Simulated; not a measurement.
Program: an electronic-structure code. Geometries: PBE0-D4/def2-TZVP. ΔE: electronic, gas phase. CCSD(T)/CBS is the MP2 limit (def2-TZVPP, def2-QZVPP) plus CCSD(T) − MP2 in def2-TZVPP, frozen cores. This one scheme is used for every species. Functionals use def2-TZVPP. B3LYP here is the variant with VWN-RPA as its local correlation; programs differ in this. HSE06 is defined as in plane-wave codes. def2 core potentials past Kr. For Hf outer-core shells are correlated without core-valence functions, which leaves a few kJ/mol of doubt a bond. Each species was taken in one conformer, which may not be the lowest.

Consider the ligand exchange at the Hf–O bond: `C[O][Hf]([Cl])([Cl])[Cl]` + `CC(C)N` → `CC(C)[NH][Hf]([Cl])([Cl])[Cl]` + CH₃OH.

`C[O][Hf]([Cl])([Cl])[Cl]`:

Cartesian coordinates in Å:
```
C -1.493 -0.668 -0.565
O -0.289 -0.128 -0.108
Hf 1.326 0.594 0.502
Cl 0.862 2.053 2.274
Cl 2.696 -1.163 1.224
Cl 2.336 1.747 -1.268
H -2.324 -0.279 0.029
H -1.646 -0.399 -1.613
H -1.469 -1.757 -0.476
```

`CC(C)N`:

Cartesian coordinates in Å:
```
C -0.971 0.090 -0.988
C 0.208 -0.274 -0.106
C 0.903 0.964 0.429
N -0.273 -1.068 1.019
H -1.468 -0.805 -1.374
H -1.705 0.663 -0.416
H -0.649 0.688 -1.844
H 0.935 -0.828 -0.726
H 1.277 1.586 -0.387
H 1.754 0.696 1.062
H 0.207 1.554 1.030
H -0.719 -1.916 0.691
H 0.499 -1.349 1.612
```

`CC(C)[NH][Hf]([Cl])([Cl])[Cl]`:

```xyz
16

C    -0.848    0.987   -0.755
C     0.360    0.073   -0.853
C     0.027   -1.210   -1.598
N     0.868   -0.222    0.483
Hf    0.260    0.263    2.317
Cl    0.317    2.597    2.570
Cl   -1.931   -0.516    2.646
Cl    1.777   -0.800    3.741
H    -0.601    1.922   -0.246
H    -1.665    0.494   -0.218
H    -1.217    1.241   -1.750
H     1.144    0.605   -1.410
H    -0.311   -0.990   -2.614
H     0.901   -1.863   -1.670
H    -0.764   -1.756   -1.079
H     1.683   -0.827    0.436
```

CH₃OH:

```xyz
6

C    -0.170   -0.275   -0.150
O     0.886    0.631    0.075
H     0.158   -0.959   -0.933
H    -1.083    0.225   -0.495
H    -0.410   -0.867    0.742
H     0.619    1.246    0.761
```

```
           level  ΔE (kJ/mol)  difference from CCSD(T)/CBS
          B97M-V         77.6                          7.6
        B3LYP-D4         75.1                          5.1
      r2SCANh-D4         74.7                          4.7
        HSE06-D4         70.9                          0.9
        BHLYP-D4         76.6                          6.6
          revPBE         82.8                         12.8
            BLYP         89.1                         19.1
          r2SCAN         77.8                          7.8
CCSD(T)/def2-SVP         75.1                          5.1
   HF/def2-TZVPP         94.1                         24.1
     CCSD(T)/CBS         70.0                            0
```

Largest T1 diagnostic among the species: 0.014.

At CCSD(T), def2-SVP lies +5.1 kJ/mol from the extrapolated value and def2-TZVPP +0.3 kJ/mol. The D4 term adds −12.3 kJ/mol with B3LYP and −7.4 kJ/mol with PBE0; it sums over pairs of atoms, weighted by their polarisabilities, and B3LYP, whose exchange is more repulsive, gets the larger term.

CCSD(T)/CBS has its own doubt, a few kJ/mol and more with outer-core shells, so smaller differences from it don't rank the levels.

Wall-clock times of runs on species here (6 to 16 atoms): CCSD(T)/def2-SVP single point (4 runs), 0.55 to 15 s each on 2 to 5 threads, plus one NVIDIA H100 GPU for 2 of the runs; B3LYP-D4/def2-TZVPP single point (4 runs), 1.6 to 19 s each on 2 to 5 threads, plus one NVIDIA H100 GPU for one of the runs; BHLYP-D4/def2-TZVPP single point (4 runs), 1.3 to 14 s each on 2 to 5 threads, plus one NVIDIA H100 GPU for one of the runs; MP2/def2-QZVPP single point (3 runs), 6 to 19 s each on 2 to 5 threads, plus one NVIDIA H100 GPU for 2 of the runs; PBE0-D4/def2-TZVP relaxation (4 runs), 6 to 92 s each on 2 to 5 threads, plus one NVIDIA H100 GPU for 2 of the runs; PBE0-D4/def2-TZVP vibrational analysis (3 runs), 29 s to 3.8 min each on 2 to 5 threads, plus one NVIDIA H100 GPU for one of the runs. They ran on AMD EPYC 7R13 or Arm Neoverse V2 (where recorded). Some hosts and some GPUs were shared, and the program was a development build.
